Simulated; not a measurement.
Reactions of `OCB(F)S`.

Program: an electronic-structure code. Geometries: PBE0-D4/def2-TZVP. ΔE: electronic, gas phase. CCSD(T)/CBS adds triple-zeta CCSD(T) − MP2 to the extrapolated MP2 energy (def2 sets, frozen cores). This one scheme is used for every species. DFT in def2-TZVPP. One conformer a species, not always the lowest.

| reaction | PBE0-D4 (kJ/mol) |
| --- | --- |
| `OCB(F)S` + CH₃NH₂ → `CNCO` + `FBS` | 30 |
| `OCB(F)S` + `O[SiH3]` → `FB(S)O[SiH3]` + CH₃OH | -128 |
| `OCB(F)S` + `CNC` → `CN(C)B(F)S` + CH₃OH | -121 |
| `OCB(F)S` + `S[SiH2]S` → `OCS[SiH2]S` + `FBS` | 26 |
| `OCB(F)S` + `BO` → `BOB(F)S` + CH₃OH | -96 |

(1) Give the CCSD(T)/CBS values in the same order. (Best estimate.)

Largest T1 diagnostic: 0.014, for `BO`.

## Answers

(1) The program gave: 29, -132, -125, 27, -101 kJ/mol.

Wall-clock times of runs on species here: PBE0-D4/def2-TZVP vibrational analysis (11 runs), 13 s to 3.1 min each. They ran on 2 to 4 threads of various Arm Neoverse processors (where recorded). Some shared hosts; development build.
